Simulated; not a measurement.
Consider the ligand exchange at the Si–S bond: `O[SiH2][S][GeH3]` + `CNC` → `CN(C)[SiH2]O` + `[SH][GeH3]`.

Gas-phase electronic energies from the program, PBE0-D4/def2-TZVP geometries. CCSD(T)/CBS adds triple-zeta CCSD(T) − MP2 to the extrapolated MP2 energy (def2 sets, frozen cores). Functionals use def2-TZVPP. For Ge outer-core shells are correlated without core-valence functions, which leaves a few kJ/mol of doubt a bond. Scalar relativity is left out up to krypton. Each species was taken in one conformer, which may not be the lowest.

```tsv
level	ΔE (kJ/mol)
PBE-D4	11.8
PBE0-D4	11.4
PBE	12.1
HF/def2-TZVPP	3.0
SCS-MP2/def2-TZVPP	2.4
HF/def2-QZVPP	2.0
MP2/def2-QZVPP	6.7
HF/CBS(def2)	1.8
```

**Question.** What does CCSD(T)/CBS give? (Best estimate.)

**Answer.** The calculation gave: +6.7 kJ/mol. The listed levels differ from it by 5.1, 4.7, 5.4, -3.7, -4.3, -4.7, 0.0, -4.9 kJ/mol.

Largest T1 diagnostic among the species: 0.012.

CCSD(T)/CBS has its own doubt, a few kJ/mol and more with outer-core shells, so smaller differences from it don't rank the levels.

Wall times of runs on species here (6 to 14 atoms): PBE-D4/def2-TZVPP single point (4 runs), 1 to 2.6 s each; PBE0-D4/def2-TZVP vibrational analysis (3 runs), 33 s to 4 min each. They ran on 2 to 4 threads of AMD EPYC 7R13 or AMD EPYC 9R45 (where recorded). Some hosts were shared, so the times are rough. The program was a development build.
